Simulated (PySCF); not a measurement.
Delta-SCF ions had no search for a lower state. 

Cartesian coordinates (Å):
SMILES: [O-][SiH2]OC
```xyz
9

C     -1.3361    -0.0776     0.1250
O     -0.2174     0.0176    -0.7039
Si     1.3191     0.1458     0.0036
O      1.4757     1.2160     1.1184
H     -2.2433    -0.0502    -0.4883
H     -1.3447    -1.0197     0.6936
H     -1.3767     0.7449     0.8472
H      1.5816    -1.2820     0.4546
H      2.1417     0.3052    -1.2493
```
Charge -1, spin multiplicity 1.

Q: Give the vertical detachment energy (Delta-SCF), HOMO and total energy at the level CAM-B3LYP-D3(BJ)/def2-TZVPD run with PySCF 2.14.0.

A: 
The vertical detachment energy (Delta-SCF) is 3.73 eV and the HOMO is -2.91 eV. The total energy is -481.2000 Ha.
